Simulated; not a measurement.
Reaction (redistribution): `C[O][In]([OH])[OH]` + `O[SiH](Br)O[SiH3]` → `[OH][In]([OH])[O][SiH3]` + `CO[SiH](O)Br`

Computed with an electronic-structure code on PBE0-D4/def2-TZVP structures; ΔE is electronic, products minus reactants. CBS: MP2 limit from def2 TZ/QZ plus the TZ coupled-cluster correction, frozen cores. Functionals use def2-TZVPP. B3LYP here is the variant with VWN-RPA as its local correlation; programs differ in this. Elements past krypton have def2 core potentials. For Br, In outer-core shells are correlated without core-valence functions, which leaves a few kJ/mol of doubt a bond. Scalar relativity is left out up to krypton. One conformer a species, not always the lowest.

```tsv
level	ΔE (kJ/mol)
r2SCAN-D4	-5.5
B3LYP-D4	-2.5
ωB97X-V	-6.5
r2SCAN	-5.6
MP2/def2-TZVPP	-7.7
CCSD/def2-TZVPP	-7.0
SCS-MP2/def2-QZVPP	-7.1
HF/CBS(def2)	-7.7
```

Question: What does CCSD(T)/CBS give? (Estimate.)

Answer: the program gave: -6.7 kJ/mol. The listed levels differ from it by 1.2, 4.2, 0.2, 1.1, -1.0, -0.3, -0.4, -1.0 kJ/mol.

Largest T1 diagnostic among the species: 0.017.

CCSD(T)/CBS has its own doubt, a few kJ/mol and more with outer-core shells, so smaller differences from it don't rank the levels.

Wall-clock times of runs on species here (10 atoms): PBE0-D4/def2-TZVPP single point (4 runs), 3.6 to 5.5 s each on 2 to 4 threads; PBE0-D4/def2-TZVP vibrational analysis (2 runs), 2.9 to 3 min each on 4 threads. They ran on various AMD EPYC and Arm Neoverse processors. The hosts were shared with other jobs. The program was a development build.
